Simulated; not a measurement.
Geometry optimisation, DFT PBE, scalar-relativistic, plane waves, PAW.

The input (input.yaml):

```yaml
crystal:
  lattice:
    - [0.0, 5.43, 5.43]
    - [5.43, 0.0, 5.43]
    - [5.43, 5.43, 0.0]
  atoms:
    - { symbol: Si, position: [0.0, 0.0, 0.0] }
    - { symbol: Si, position: [0.125, 0.125, 0.125] }
    - { symbol: Si, position: [0.0, 0.0, 0.5] }
    - { symbol: Si, position: [0.125, 0.125, 0.625] }
    - { symbol: Si, position: [0.0, 0.5, 0.0] }
    - { symbol: Si, position: [0.125, 0.625, 0.125] }
    - { symbol: Si, position: [0.0, 0.5, 0.5] }
    - { symbol: Si, position: [0.125, 0.625, 0.625] }
    - { symbol: Si, position: [0.5, 0.0, 0.0] }
    - { symbol: Si, position: [0.625, 0.125, 0.125] }
    - { symbol: Si, position: [0.5, 0.0, 0.5] }
    - { symbol: Si, position: [0.625, 0.125, 0.625] }
    - { symbol: Si, position: [0.5, 0.5, 0.0] }
    - { symbol: Si, position: [0.625, 0.625, 0.125] }
    - { symbol: Si, position: [0.5, 0.5, 0.5] }
    - { symbol: Si, position: [0.625, 0.625, 0.625] }
    - { symbol: Si, position: [0.7983385, 0.8126376, 0.5730005] }
basis:
  ecutwfc: 420.0
kpoints:
  mp_grid: { grid: [2, 2, 2] }
hamiltonian:
  xc: pbe
  pseudopotentials: { kind: paw, paw: { folder: soft_1 } }
scf:
  occupations: { method: fermi_dirac, width: 0.02 }
  lower_state_search: "off"
relax:
  f_tol: 0.03
  max_steps: 60
  adjacent_minimum: "off"
```

Command:

```bash
$ dft run input.yaml --threads 1 --pin off --max-ram 3072MiB --backend cpu --events-out ev --progress --plain --runs-dir out
```

Task: Where does it end, and by what steps?

Result: It converged. Limits of this set-up: coarse k mesh, a small cell, in which the defect meets its images. After 10 steps the energy has fallen by 1.049 eV; Si14 moved furthest, 0.47 Å. Joined: Si14–Si17 (3.46 → 2.60 Å).

```tsv
step	energy less start (eV)	largest force component (eV/Å)	accepted
0	0.0000	2.787	yes
1	-0.7468	1.168	yes
2	-0.9968	0.136	yes
3	-1.0133	0.110	yes
4	-1.0206	0.068	yes
5	-1.0256	0.180	yes
6	-1.0397	0.079	yes
7	-1.0455	0.067	yes
8	-1.0467	0.058	yes
9	-1.0486	0.030	yes
10	-1.0492	0.010	yes
```

```xyz
17
Lattice="0.0000 5.4300 5.4300 5.4300 0.0000 5.4300 5.4300 5.4300 0.0000" Properties=species:S:1:pos:R:3
Si 0.090 0.086 -0.091
Si 1.399 1.393 1.325
Si 2.763 2.758 0.009
Si 4.171 4.168 1.258
Si 2.658 0.068 2.771
Si 4.104 1.393 4.030
Si 5.420 2.758 2.666
Si 6.672 4.264 4.187
Si 0.072 2.653 2.771
Si 1.398 4.099 4.030
Si 2.762 5.417 2.667
Si 4.269 6.667 4.188
Si 2.658 2.653 5.356
Si 3.801 3.797 7.057
Si 5.181 5.176 5.678
Si 6.671 6.667 6.589
Si 7.733 7.729 8.556
```

Whether the end is a true minimum wasn't checked by a vibrational analysis.

Time of the run: 55 s on 1 thread of Arm Neoverse V1, on a shared host, peak memory 0.49 GiB.
